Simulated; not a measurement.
Pa0.75+, configuration [Rn] 5f2 6d(up 0.25, down 0) 7s2 (fractional occupations, a model configuration). Method: scalar-relativistic Kohn-Sham, BLYP, spin-polarised, spherical densities, point nucleus; open shells are filled with parallel spins first (spin-orbit coupling, left out, can overturn this in heavy ions); computed with a radial shooting solver on a logarithmic mesh with Libxc functionals.

X-ray form factor f0, the Fourier transform of the density (f0(0) = 90.25):

| sin(theta)/lambda (1/angstrom) | f0 (electrons) |
|---|---|
| 0.05 | 88.697 |
| 0.1 | 84.967 |
| 0.15 | 80.535 |
| 0.2 | 76.101 |
| 0.25 | 71.840 |
| 0.3 | 67.833 |
| 0.4 | 60.753 |
| 0.5 | 54.802 |
| 0.6 | 49.675 |
| 0.8 | 41.281 |
| 1 | 34.880 |
| 1.25 | 28.709 |
| 1.5 | 23.830 |
| 2 | 17.324 |

The calculation behind this took 0.36 s of wall time on one thread (processor not recorded).
